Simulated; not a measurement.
System: GeH$_{3}$, charge 0, doublet. GeH3 (SMILES [GeH3], doublet).
B3LYP-D3(BJ)/def2-TZVP minimum from the program:
```xyz
4

Ge    -0.0167    -0.0237    -0.0294
H      0.5517    -0.9452     1.0702
H     -1.1244     0.8871     0.5402
H      1.1063     0.8180    -0.6708
```
Charge 0, spin multiplicity 2.

Property: atomisation energy (electronic, to ground-state atoms), in kJ/mol. UHF or UKS for unpaired electrons; spin-orbit terms are left out. Cores are frozen in correlated methods (noble-gas shells, and filled d and f shells in the p block). No relativity. CBS(X,Y): correlation extrapolated as X^-3, Hartree-Fock from the larger set (Q,5: extrapolated as (X+1)exp(-9√X)). A bracket is a step between two methods taken in the basis named. Double hybrids freeze cores in their MP2 part. Where a partner has so few electrons that a lower coupled-cluster level is exact, that level stands in.

CCSD(T)/CBS(cc-pVQZ,cc-pV5Z) + [CCSDT(Q) - CCSD(T)]/cc-pVQZ + [CCSDTQ - CCSDT(Q)]/cc-pVDZ gives 862.2 kJ/mol.

**Question.** What does PBE/def2-TZVPD give here, and how do the other levels compare?

**Answer.** PBE gives 841.5 kJ/mol, 20.7 kJ/mol below it. Differences of the others: B3LYP/def2-TZVPD -3.6; PBE0/def2-TZVPD -17.6; wB97M-V/def2-TZVPD -5.6; B2PLYP/def2-TZVPD -18.9; CCSD(T)/CBS(cc-pVQZ,cc-pV5Z) -0.7 kJ/mol. Nearer than PBE: B3LYP/def2-TZVPD, PBE0/def2-TZVPD, wB97M-V/def2-TZVPD, B2PLYP/def2-TZVPD, CCSD(T)/CBS(cc-pVQZ,cc-pV5Z).
